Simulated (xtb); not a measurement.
C₄H₁₁NSi, SMILES C/C=C/[Si@H](C)N. All values are semi-empirical tight-binding results from xtb (GFN2-xTB unless named), good for trends rather than for accurate numbers. Coordinates come from a GFN2-xTB optimisation. The structure was generated by enumeration; whether it is a known compound was not checked. The values are those of a single conformer.

A frequency run showed that this geometry is not a minimum.

- orbital gap = 4.19 eV
- dipole moment = 1.57 D
- static polarisability (D4 model) = 87.3 bohr³
- solvation energy, GFN2-xTB/ALPB(water) = -2.5 kcal/mol
- solvation energy, GFN2-xTB/ALPB(thf) = -7.1 kcal/mol
